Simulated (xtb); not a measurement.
H3Si, charge +1, singlet, from a rough starting geometry (a state made from the parent by changing its charge).

The xtb input:
```
$ xtb mol.xyz --gfn 2 --chrg 1 --opt vtight --json

# file mol.xyz
4

Si    -0.02549085     0.00002699    -0.02158597
H     -0.64692836     1.33756516     0.01572094
H      1.46695441    -0.15989927    -0.03106023
H     -0.81943355    -1.22065137     0.06736127
```

**Question.** Give the HOMO-LUMO gap at the level GFN2-xTB in xtb 6.7.1.

**Answer.** 4.04 eV

**Question.** Give the total energy at the end of the optimisation at the level GFN2-xTB.

**Answer.** -2.7885 Eh
